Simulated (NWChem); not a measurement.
System: bifluoride (HF2 anion); SMILES of its parts F.[F-]

Parts of the log:

```
             Northwest Computational Chemistry Package (NWChem) 7.3.0
             --------------------------------------------------------

 ORDER OF PRIMARY AXIS IS BEING SET TO 4
 D4H symmetry detected

 AUTOZ failed to generate good internal coordinates.
 Cartesian coordinates will be used in optimizations.

                             Geometry "geometry" -> ""
                             -------------------------

 Output coordinates in angstroms (scale by  1.889725989 to convert to a.u.)

  No.       Tag          Charge          X              Y              Z
 ---- ---------------- ---------- -------------- -------------- --------------
    1 F                    9.0000     0.00000000     0.00000000    -1.14084424
    2 H                    1.0000     0.00000000     0.00000000     0.00000000
    3 F                    9.0000     0.00000000     0.00000000     1.14084424

 Effective nuclear repulsion energy (a.u.)      27.1350531042

      Symmetry information
      --------------------

 Group name             D4h
 Group number             28
 Group order              16
 No. of unique centers     2

                           NWChem Geometry Optimization
                           ----------------------------

 maximum gradient threshold         (gmax) =   0.000450
 rms gradient threshold             (grms) =   0.000300
 maximum cartesian step threshold   (xmax) =   0.001800
 rms cartesian step threshold       (xrms) =   0.001200
 fixed trust radius                (trust) =   0.300000
 source of zmatrix                         =

          -------------------
          Energy Minimization
          -------------------

 Using diagonal initial Hessian

          --------
          Step   0

                                 NWChem DFT Module
                                 -----------------

 Summary of "ao basis" -> "ao basis" (spherical)
 ------------------------------------------------------------------------------
       Tag                 Description            Shells   Functions and Types
 ---------------- ------------------------------  ------  ---------------------
 F                         def2-svpd                 9       23   4s3p2d
 H                         def2-svpd                 4        8   2s2p

      Symmetry analysis of basis
      --------------------------

        a1g        11
        a1u         0
        a2g         0
        a2u        11
        b1g         2
        b1u         2
        b2g         2
        b2u         2
        eg         10
        eu         14

            General Information
            -------------------
          SCF calculation type: DFT
          Wavefunction type:  closed shell.
          No. of atoms     :     3
          No. of electrons :    20
           Alpha electrons :    10
            Beta electrons :    10
          Charge           :    -1
          Spin multiplicity:     1
          Use of symmetry is: on ; symmetry adaption is: on
          Maximum number of iterations: 150
          AO basis - number of functions:    54
                     number of shells:    22
          Convergence on energy requested:  1.00D-06
          Convergence on density requested:  1.00D-05
          Convergence on gradient requested:  5.00D-04

              XC Information
              --------------
                         B3LYP Method XC Potential
                     Hartree-Fock (Exact) Exchange  0.200
                        Slater Exchange Functional  0.800 local
                    Becke 1988 Exchange Functional  0.720 non-local
              Lee-Yang-Parr Correlation Functional  0.810
                  VWN I RPA Correlation Functional  0.190 local

             Grid Information
             ----------------
          Grid used for XC integration:  medium
          Radial quadrature: Mura-Knowles
          Angular quadrature: Lebedev.
          Tag              B.-S. Rad. Rad. Pts. Rad. Cut. Ang. Pts.
          ---              ---------- --------- --------- ---------
          F                   0.50       49           9.0       434
          H                   0.35       45           7.0       434
          Grid pruning is: on
          Number of quadrature shells:    94
          Spatial weights used:  Erf1

      Superposition of Atomic Density Guess
      -------------------------------------

 Sum of atomic energies:        -199.09374609

 Renormalizing density from      19.00 to     20

      Non-variational initial energy
      ------------------------------

 Total energy =    -204.828062
 1-e energy   =    -349.909159
 2-e energy   =     117.946044
 HOMO         =      -0.083082
 LUMO         =       0.357836

      Symmetry analysis of molecular orbitals - initial
      -------------------------------------------------

 !! scf_movecs_sym_adapt:    8 vectors were symmetry contaminated

  Symmetry fudging

 !! scf_movecs_sym_adapt:    4 vectors were symmetry contaminated

  Numbering of irreducible representations:

     1 a1g         2 a1u         3 a2g         4 a2u         5 b1g
     6 b1u         7 b2g         8 b2u         9 eg         10 eu

  Orbital symmetries:

     1 a1g         2 a2u         3 a1g         4 a2u         5 a1g
     6 eu          7 eu          8 eg          9 eg         10 a2u
    11 a2u        12 eu         13 eu         14 a1g        15 a1g
    16 eg         17 eg         18 a2u        19 eu         20 eu

[...]

      ----------------------
      Optimization converged
      ----------------------

  Step       Energy      Delta E   Gmax     Grms     Xrms     Xmax
  ---- ---------------- -------- -------- -------- -------- --------
@    2    -200.23582506 -1.8D-07  0.00001  0.00001  0.00036  0.00076
                                     ok       ok       ok       ok

                         Geometry "geometry" -> "geometry"
                         ---------------------------------

 Output coordinates in angstroms (scale by  1.889725989 to convert to a.u.)

  No.       Tag          Charge          X              Y              Z
 ---- ---------------- ---------- -------------- -------------- --------------
    1 F                    9.0000     0.00000000     0.00000000    -1.15028919
    2 H                    1.0000     0.00000000     0.00000000     0.00000000
    3 F                    9.0000     0.00000000     0.00000000     1.15028919

 Effective nuclear repulsion energy (a.u.)      26.9122488694

      Symmetry information
      --------------------

 Group name             D4h
 Group number             28
 Group order              16
 No. of unique centers     2

[second-derivative integrals and response iterations left out]

  Vibrational analysis via the FX method

  See chapter 2 in "Molecular Vibrations" by Wilson, Decius and Cross

  Vib: Default input used

 ---------------------------- Atom information ----------------------------
     atom    #        X              Y              Z            mass
 --------------------------------------------------------------------------
    F        1  0.0000000D+00  0.0000000D+00 -2.1737314D+00  1.8998400D+01
    H        2  0.0000000D+00  0.0000000D+00  0.0000000D+00  1.0078250D+00
    F        3  0.0000000D+00  0.0000000D+00  2.1737314D+00  1.8998400D+01
 --------------------------------------------------------------------------

[unprojected Hessian and modes left out]

        Vibrational analysis via the FX method
  --- with translations and rotations projected out ---
  --- via the Eckart algorithm                      ---
 Dependent rotation vector no.                    3
  found in ECKART; assuming linear geometry
 Projected Nuclear Hessian trans-rot subspace norm:9.1783D-35
                         (should be close to zero!)

[projected Hessian left out]

 Rotational Constants
 --------------------
 A=   0.000000 cm-1  (  0.000000 K)
 B=   0.335304 cm-1  (  0.482417 K)
 C=   0.335304 cm-1  (  0.482417 K)

 Temperature                      =   298.15K
 frequency scaling parameter      =   1.0000

 Linear Molecule

 Zero-Point correction to Energy  =    6.445 kcal/mol  (  0.010270 au)
 Thermal correction to Energy     =    8.042 kcal/mol  (  0.012815 au)
 Thermal correction to Enthalpy   =    8.634 kcal/mol  (  0.013759 au)

 Total Entropy                    =   50.777 cal/mol-K
   - Translational                =   36.895 cal/mol-K (mol. weight =  39.0046)
   - Rotational                   =   13.375 cal/mol-K (symmetry #  =        2)
   - Vibrational                  =    0.507 cal/mol-K

 Cv (constant volume heat capacity) =    6.412 cal/mol-K
   - Translational                  =    2.979 cal/mol-K
   - Rotational                     =    1.986 cal/mol-K
   - Vibrational                    =    1.447 cal/mol-K

[normal modes left out]

 ----------------------------------------------------------------------------
 Normal Eigenvalue ||           Projected Infra Red Intensities
  Mode   [cm**-1]  || [atomic units] [(debye/angs)**2] [(KM/mol)] [arbitrary]
 ------ ---------- || -------------- ----------------- ---------- -----------
    1       -0.000 ||    0.012651           0.292        12.333       0.312
    2       -0.000 ||    0.012987           0.300        12.660       0.320
    3       -0.000 ||    0.012651           0.292        12.333       0.312
    4        0.000 ||    0.012987           0.300        12.660       0.320
    5        0.000 ||    0.025638           0.591        24.993       0.632
    6      614.661 ||    0.000000           0.000         0.000       0.000
    7     1286.908 ||    3.409844          78.668      3324.085      84.040
    8     1304.368 ||    0.082452           1.902        80.379       2.032
    9     1304.368 ||    0.082452           1.902        80.379       2.032
 ----------------------------------------------------------------------------
```

Level: B3LYP/def2-SVPD. 

Task: Reconstruct the input file.

Result: One answer among several that fit: the input that was run:
```
start job
memory heap 200 mb stack 900 mb global 1100 mb
charge -1
geometry units angstroms
  F      0.050850    -0.021900    -1.139500
  H      0.000731    -0.000584     0.000682
  F     -0.050850     0.021900     1.139500
end
basis spherical
  * library def2-svpd
end
dft
  xc b3lyp
  iterations 150
end
driver
  maxiter 120
end
task dft optimize
task dft freq
```
